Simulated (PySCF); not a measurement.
# How the electrostatic solvation energy scales with the dielectric constant

System: C4H9FSi (SMILES C=C[Si](C)(C)F), singlet, at a GFN2-xTB geometry. Level: PBE/6-31G (PySCF). Sums are taken with unrounded values, so a last digit can differ.

IEF-PCM at a fixed geometry gives E(solvent) - E(gas) = -3.92 kcal/mol in acetonitrile (ε = 35.688). Other solvents: methanol (ε = 32.613), toluene (ε = 2.3741).

**Question.** Estimate the other solvents by scaling with f(ε) = (ε - 1)/(2ε + 1) (Onsager, for a dipole).

**Answer.** f = 0.4793 for acetonitrile; each estimate is -3.92 × f(ε)/0.4793.
| solvent | f(ε) | estimate (kcal/mol) | IEF-PCM run (kcal/mol) |
|---|---|---|---|
| methanol | 0.4774 | -3.90 | -3.90 |
| toluene | 0.2390 | -1.95 | -1.88 |
The scaling leaves out higher multipoles, the cavity's shape and the solute's polarisation. Cavity and dispersion terms are in neither column.
